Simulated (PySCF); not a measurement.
## Computed structure and properties of [Pb(MeCN)]2+

System: [Pb(MeCN)]2+ (singlet); start: template (C3v). Method: PySCF 2.14.0, RKS PBE0, Pb def2-SVP with ECP60, N def2-SVP, C def2-SVP, H def2-SVP; non-relativistic Hamiltonian with scalar-relativistic core potentials where named; density fitting; no spin-orbit coupling.

Input of the relaxation:

```python
mol = gto.M(atom='''
Pb     0.00001     0.00000    -0.62865
N     -0.00003    -0.00000     1.86135
C     -0.00005    -0.00000     3.02135
C     -0.00007    -0.00000     4.48135
H     -1.02775     0.00001     4.84463
H      0.51375    -0.89000     4.84466
H      0.51377     0.88999     4.84466''',
    basis={'Pb': 'def2-SVP', 'N': 'def2-SVP', 'C': 'def2-SVP', 'H': 'def2-SVP'},
    ecp={'Pb': 'def2-SVP'},
    charge=2, spin=0)
mf = dft.RKS(mol, xc='PBE0')
mf.grids.atom_grid = (50, 194)
mf = mf.density_fit()  # fitting sets: Pb def2-universal-JKFIT, N def2-universal-JKFIT, C def2-universal-JKFIT, H def2-universal-JKFIT
mf.conv_tol = 1e-08; mf.max_cycle = 55
mf.kernel(dm0)  # dm0: converged density of the start geometry
# quasi-Newton relaxation in Cartesian coordinates to a largest gradient under 0.00045 Eh/bohr, steps kept in the point group
```

Run from Python with OMP_NUM_THREADS=2; the lines above give its settings. Where DIIS fails, smearing, a level shift and second-order steps follow.
It took 11 s on 2 threads of Arm Neoverse V1 (shared host), from the converged density of the start.

Course of the relaxation:

| step | energy above end (eV) | largest force component within the symmetry (eV/Å) |
| --- | --- | --- |
| 0 | 0.1761 | 1.571 |
| 1 | 0.0401 | 0.768 |
| 2 | 0.0145 | 0.968 |
| 3 | 0.0004 | 0.268 |
| 4 | 0.0000 | 0.078 |
| 5 | 0.0000 | 0.014 |

Relaxed geometry (C3v):

```xyz
7

Pb    0.0000    0.0000   -0.4441
N     0.0000    0.0000    1.8451
C    -0.0001    0.0000    3.0108
C    -0.0001    0.0000    4.4379
H    -1.0420    0.0000    4.8065
H     0.5209   -0.9023    4.8065
H     0.5209    0.9023    4.8065
```

```csv
contact,Å
Pb1–N2 (MeCN),2.289
```

On the finer grid (75, 302):

```
HOMO                                                          : -19.56 eV
LUMO                                                          : -13.63 eV
Dipole about the centre of mass                               : 7.26 D
Set of Mulliken populations of Pb1 outside the core potential : s 3.98, p 6.36, d 10.04
D3(BJ) dispersion energy (not in the energies)                : -0.115 eV
```

```tsv
atom	Mulliken (e)	Löwdin (e)	spin (e)
Pb1	1.62	1.51	0.00
N2	-0.23	-0.13	0.00
C3	0.05	0.28	0.00
C4	-0.02	-0.04	0.00
H5	0.19	0.13	0.00
H6	0.19	0.13	0.00
H7	0.19	0.13	0.00
```

A rough frequency check found all modes real, so this is a minimum.

Taking off one MeCN (charge 0, singlet; the rest: singlet) in vacuum, both parts rigid, costs 3.97 eV; the small basis without counterpoise inflates it. Parting with an electron moved from the ligand to the metal can be far cheaper, even downhill.

Rigid scan of MeCN along the line from its metal:

(distance to N2 (Å), energy (eV)): (1.99, 0.695), (2.09, 0.268), (2.19, 0.059), (2.29, 0.000), (2.39, 0.043), (2.49, 0.154), (2.69, 0.483)

One start shape was tried, so this needn't be the lowest isomer.
